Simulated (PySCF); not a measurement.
Isomers of C4H12BN.

All values: PBE0/def2-SVPD (PySCF) at PBE0-D3(BJ)/def2-SVP geometries, gas phase, one conformer each. Core orbitals are frozen in the response; Δα² is half the sum of the squared differences of the principal polarisabilities.

(1) Rank by HOMO–LUMO gap, highest first.
A. `[CH3:1][CH2:2][B:3]([NH2:4])[CH2:5][CH3:6]` with C1–C2–B3–N4 85°, C2–B3–C5–C6 45° (aminodiethylborane)
B. `CC(C)(C)BN`
C. `[CH3:1][CH2:2][NH:3][B:4]([CH3:5])[CH3:6]` with C1–C2–N3–B4 -116°
D. `CB(C)N(C)C`

(2) Rank by vertical ionisation energy (ΔSCF), lowest first.
A. `[CH3:1][CH2:2][NH:3][B:4]([CH3:5])[CH3:6]` with C1–C2–N3–B4 -116°
B. `C(C)(BN)(C)C`
C. `CB(C)N(C)C`

Answers

(1) B (8.21 eV), A (8.08 eV), C (7.75 eV), D (7.35 eV).

(2) C (8.82 eV), A (9.29 eV), B (9.73 eV).

All values together:

```
           SMILES  μ (D)  HOMO (eV)  LUMO (eV)  α (Å³)  Δα (Å³)  ΔSCF removal energy (eV)
       CC(C)(C)BN   1.59      -7.81       0.41   10.98     1.54                      9.73
         CCNB(C)C   1.36      -7.35       0.40   11.08     3.47                      9.29
       CB(C)N(C)C   1.23      -6.92       0.43   11.05     3.54                      8.82
[BH3-][NH2+]CCC=C   5.27      -7.59      -0.36   11.46     2.51                         –
         CCB(N)CC   1.34      -7.79       0.30   10.84     2.03                      9.69
```

Conformers: `[CH3:1][CH2:2][NH:3][B:4]([CH3:5])[CH3:6]` with C1–C2–N3–B4 -116°; `[BH3-:1][NH2+:2][CH2:3][CH2:4][CH:5]=[CH2:6]` with B1–N2–C3–C4 74°, N2–C3–C4–C5 62°, C3–C4–C5–C6 -103°; `[CH3:1][CH2:2][B:3]([NH2:4])[CH2:5][CH3:6]` with C1–C2–B3–N4 85°, C2–B3–C5–C6 45°.

A dash marks a removal energy that wasn't run or isn't settled.

Cost: 5 timed runs behind this (TDDFT PBE0/def2-SVPD; inputs of 18 atoms) took 62 s to 4 min of wall time each (median 2.6 min), on one thread of Arm Neoverse V1 (where recorded). Some hosts were shared with other jobs, which can slow a run.
